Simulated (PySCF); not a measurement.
CH5BrGe. Atoms are numbered in the order given.

```xyz
8

Ge    -0.3517    -0.8691     0.2747
C     -2.2081    -0.3071     0.2877
Br     0.9183     0.9572    -0.3511
H     -0.0766    -1.9691    -0.7586
H      0.1449    -1.2911     1.6634
H     -2.3423     0.5239     0.9951
H     -2.8580    -1.1431     0.5899
H     -2.5041     0.0313    -0.7158
```
Charge 0, spin multiplicity 1.

The structure is a stationary point at ωB97X-D3(BJ)/def2-SVP.

Method: CAM-B3LYP/def2-TZVPD (PySCF).

ESP charges are fitted to the potential on shells at 1.4 to 2.0 van der Waals radii. Atomic charges (e):

```tsv
atom	ESP fit	meta-Löwdin	IAO
Ge1	0.40	0.59	0.68
C2	-0.56	-0.54	-0.68
Br3	-0.23	-0.31	-0.29
H4	-0.06	-0.07	-0.09
H5	-0.06	-0.07	-0.09
H6	0.16	0.13	0.16
H7	0.17	0.13	0.16
H8	0.16	0.13	0.16
```
